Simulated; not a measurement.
The numbers below are computed, except where a source is named.
Species: Lr4+. Configuration: [Hg] 5f14 6p5 (not the ground configuration). Level of theory: scalar-relativistic Kohn-Sham, PBE, spin-polarised, spherical densities, finite nucleus; open shells are filled with parallel spins first (spin-orbit coupling, left out, can overturn this in heavy ions); Fermi nuclear charge, rms radius 5.95 fm (estimated from 0.836 A^(1/3) + 0.57 fm) (a radial shooting solver on a logarithmic mesh with Libxc functionals).

Normalised radial functions P(r) = r R(r), r in bohr:

```
   r/bohr * 6s up, o 6p up, + 6p down (the largest magnitude, 1.13, reaches the edge; | marks zero, & curves that meet)
0.0007551                             & *
 0.001007                             & *
 0.001343                             &  *
 0.001806                             &  *
 0.002409                             &   *
 0.003213                             |&  *
 0.004319                             |&  *
 0.005761                             |& *
 0.007684                             | &*
  0.01033                             |* &
  0.01378                            *|  &
  0.01838                          *  |   &
  0.02471                        *    |    &
  0.03295                        *    |   &
  0.04395                          *  | &
  0.05909                           & | *
  0.07882                        &    |      *
   0.1051                       &     |      *
   0.1413                            &|
   0.1885                   *         |      &
   0.2534                      *      |       &
    0.338                            &|      *
   0.4508                  &          |              *
   0.6061                    &        | *
   0.8085          *                  |      &
    1.078  *                          |                    &
     1.45         *                   |                      &
    1.934                    *        |              &
    2.579                           * |     &
    3.467                             * &
    4.625                             &
```

6s up: eigenvalue -111.77 eV, 5 radial nodes at r = 0.0123, 0.0524, 0.135, 0.295, 0.625 bohr, <r> = 1.16 bohr, 90 % of the charge inside 1.65 bohr. 6p up: eigenvalue -69.831 eV, 4 radial nodes at r = 0.0510, 0.145, 0.327, 0.721 bohr, <r> = 1.45 bohr, 90 % of the charge inside 2.08 bohr. 6p down: eigenvalue -69.014 eV, 4 radial nodes at r = 0.0510, 0.145, 0.327, 0.720 bohr, <r> = 1.45 bohr, 90 % of the charge inside 2.09 bohr.

The calculation behind this needed 0.45 s of wall time on one thread (processor not recorded).
